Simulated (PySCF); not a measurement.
## Lu(III) with different ligands

Computed with PySCF 2.14.0, r2SCAN, def2-SVP on the ligands, density fitting, scalar-relativistic core potentials, no spin-orbit coupling, vacuum. The metal has lcecp-1-SVP with ECP60. Each complex is relaxed within the symmetry of a template of the same shape. Distances are means of the shortest metal–ligand contacts, charges and spins Mulliken's; removal energies are rigid, with the ligand's formal charge and no counterpoise, so too large; for an anion taken off a cation in vacuum most of it is the attraction of opposite charges, and multiply charged cations can part far more cheaply with an electron moved from ligand to metal. lcecp potentials hold a fixed number of 4f electrons in the core, out of states, spins and gaps. Ligands: Cp cyclopentadienyl, amd formamidinate.

**Question.** Order these by the energy to remove one first-named ligand, lowest first.
A. Lu(Cp)3
B. Lu(amd)3
C. Lu(CN)3
D. Lu(NO3)3

**Answer.** A (8.01), C (9.18), B (9.44), D (9.61).

**Question.** What else do they give?

**Answer.** 
```tsv
complex	point group	M–first ligand (Å)	charge on M (e)	removal of one first-named ligand (eV)	unstable modes (below −25 cm⁻¹)
Lu(amd)3	D3	2.340	0.93	9.44	not given
Lu(CN)3	D3h	2.295	1.34	9.18	not given
Lu(NO3)3	D3	2.260	1.25	9.61	not given
Lu(Cp)3	C3h	2.643	0.60	8.01	not given
```

Moved off a saddle point of the template and relaxed again: Lu(amd)3, Lu(NO3)3. One start shape was tried for each, so a minimum needn't be the lowest isomer.

Time and hardware: 12 timed runs behind this (inputs of 7 to 31 atoms) took 2.4 s to 6.1 min of wall time each (median 34 s), on 2 to 8 threads of various AMD EPYC and Arm Neoverse processors. The hosts were shared, so the times are rough.
